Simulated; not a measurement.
Species: Pb IV. Configuration: [Xe] 4f14 5d10 6s1.

Method: Dirac Kohn-Sham, exchange-only B88, spin-unpolarised, spherical densities, finite nucleus; Fermi nuclear charge, rms radius 5.5012 fm; computed with a radial shooting solver on a logarithmic mesh with Libxc functionals.

Energy parts (Ry):
part                    energy
total              -41834.8306
kinetic             48656.1940
electron-nucleus  -105691.8263
Hartree             15972.8682
exchange             -772.0665

Orbitals (lengths in bohr, moments of r in powers of bohr; r(max) is where P^2 peaks):
orbital  occ.  eigenvalue (Ry)   <1/r>    r(max)      <r^2>  small-component weight
1s1/2       2        -6464.441   101.2  0.009845  0.0003575                9.78e-02
2s1/2       2        -1156.992   25.04   0.05739   0.005366                2.26e-02
2p1/2       2        -1111.734   25.01   0.04198   0.003774                2.27e-02
2p3/2       4        -950.7796   19.97   0.04969   0.004956                1.99e-02
3s1/2       2        -279.2201   9.184    0.1615    0.03477                7.59e-03
3p1/2       2        -258.6697   9.100    0.1504    0.03158                7.54e-03
3p3/2       4        -222.7605   7.780    0.1660    0.03792                6.75e-03
3d3/2       4        -188.7694   7.681    0.1289    0.02892                6.64e-03
3d5/2       6        -181.1262   7.387    0.1331    0.03064                6.42e-03
4s1/2       2        -64.74429   3.901    0.3628     0.1668                2.62e-03
4p1/2       2        -55.82802   3.793    0.3603     0.1691                2.52e-03
4p3/2       4        -47.03543   3.336    0.3919     0.2004                2.21e-03
4d3/2       4        -32.46019   3.139    0.3831     0.2083                2.01e-03
4d5/2       6        -30.81906   3.036    0.3927     0.2191                1.93e-03
4f5/2       6        -11.94965   2.696    0.3475     0.2435                1.57e-03
4f7/2       8        -11.57974   2.656    0.3520     0.2503                1.54e-03
5s1/2       2        -12.56476   1.620    0.7898     0.8177                7.03e-04
5p1/2       2         -9.51703   1.498    0.8279     0.9382                6.16e-04
5p3/2       4         -7.86942   1.330    0.9051      1.136                5.19e-04
5d3/2       4         -3.65080   1.045     1.053      1.822                3.33e-04
5d5/2       6         -3.45555   1.007     1.085      1.950                3.12e-04
6s1/2       1         -2.68654  0.6101     1.889      4.964                1.25e-04

The highest occupied level is 6s1/2 at -36.552 eV. Summed over all electrons, <r^2> = 39.72 bohr^2, which gives a Langevin (diamagnetic) susceptibility term of -31.5 x 10^-6 cm^3/mol.

Time and hardware: the run behind this needed 0.33 s of wall time on one thread (processor not recorded).
